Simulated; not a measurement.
Reactions of CH3ClGeO (`O=[CH][GeH2][Cl]`).

Computed with an electronic-structure code on PBE0-D4/def2-TZVP structures; ΔE is electronic, products minus reactants. CCSD(T)/CBS is the MP2 limit (def2-TZVPP, def2-QZVPP) plus CCSD(T) − MP2 in def2-TZVPP, frozen cores. This one scheme is used for every species. For Br, Ge outer-core shells are correlated without core-valence functions, which leaves a few kJ/mol of doubt a bond. Scalar relativity is left out up to krypton. Each species was taken in one conformer, which may not be the lowest.

Q: Order these by ΔE at CCSD(T)/CBS, lowest first. (Best estimate.)
A. `O=[CH][GeH2][Cl]` + NH₃ → `[NH2][GeH2][CH]=O` + HCl
B. `O=[CH][GeH2][Cl]` + SiH₄ → `O=[CH][GeH2][SiH3]` + HCl
C. `O=[CH][GeH2][Cl]` + `N[Si](F)(F)Cl` → `F[Si](F)(Cl)[NH][GeH2][Cl]` + `C=O`
D. `O=[CH][GeH2][Cl]` + `S[SiH2]Cl` → `Cl[SiH2][S][GeH2][Cl]` + `C=O`
E. `O=[CH][GeH2][Cl]` + `O[SiH2]F` → `O=CO[SiH2]F` + `[Cl][GeH3]`
F. `O=[CH][GeH2][Cl]` + `Br[SiH2]Br` → `[Cl][GeH2][Br]` + `O=C[SiH2]Br`
G. `O=[CH][GeH2][Cl]` → `C=O` + `[Cl][GeH]`
H. `O=[CH][GeH2][Cl]` + `[AlH3]` → `O=[CH][GeH2][AlH2]` + HCl

A: D (-0.82 eV), C (-0.48 eV), E (-0.39 eV), F (+0.11 eV), H (+0.36 eV), B (+0.54 eV), A (+0.75 eV), G (+0.94 eV).

Largest T1 diagnostic: 0.015, for `C=O`.

Wall-clock times of runs on species here: PBE0-D4/def2-TZVP vibrational analysis (15 runs), 1.5 s to 2.1 min each. They ran on 2 to 4 threads of various AMD EPYC and Arm Neoverse processors (where recorded). Some shared hosts; development build.
